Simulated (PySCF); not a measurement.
Isomers of C6H5F2NO, one GFN2-xTB conformer each. Single-point energies are computed at PBE0/pcSseg-1 (PySCF, gas phase, no added dispersion term), electronic only.

```json
{"SMILES": "FC(F)Oc1ccccn1", "GFN2-xTB relative energy (kcal/mol)": "0.0"}
{"SMILES": "[H]/N=C\\c1ccc(C(F)F)o1", "GFN2-xTB relative energy (kcal/mol)": "27.4"}
```

Conformers: `[F:1][CH:2]([F:3])[O:4][c:5]1[cH:6][cH:7][cH:8][cH:9][n:10]1` with F1–C2–O4–C5 122°, C2–O4–C5–C6 179°; `[H]/[N:1]=[CH:2]\[c:3]1[cH:4][cH:5][c:6]([CH:7]([F:8])[F:9])[o:10]1` with N1–C2–C3–C4 180°, C5–C6–C7–F8 -59°.

Task: What does PBE0/pcSseg-1 give for the same structures?

Result: 
| SMILES | PBE0/pcSseg-1 E (Eh) | PBE0/pcSseg-1 (kcal/mol) | GFN2-xTB (kcal/mol) | point group |
| --- | --- | --- | --- | --- |
| FC(F)Oc1ccccn1 | -560.65758 | 0.0 | 0.0 | Cs |
| [H]/N=C\c1ccc(C(F)F)o1 | -560.61047 | 29.6 | 27.4 | Cs |

Both levels put the same isomer lowest. As drawn, the higher has a C=N bond and an N–H bond, which the lower lacks.

Task: Which frontier levels, dipoles and rotational constants go with these structures?

Result: 
| SMILES | HOMO (eV, PBE0/pcSseg-1) | LUMO (eV) | dipole (D) | A, B, C (MHz) |
| --- | --- | --- | --- | --- |
| FC(F)Oc1ccccn1 | -7.62 | -1.26 | 4.24 | 3650, 742.9, 691.4 |
| [H]/N=C\c1ccc(C(F)F)o1 | -7.28 | -1.78 | 1.50 | 3147, 729.4, 661.0 |

Of two timed runs behind this (PBE0/pcSseg-1 NMR shielding; inputs of 15 atoms), the shorter took 23 s of wall time and the longer 28 s, on one thread of Arm Neoverse V2 (where recorded). Some hosts were shared with other jobs, which can slow a run.
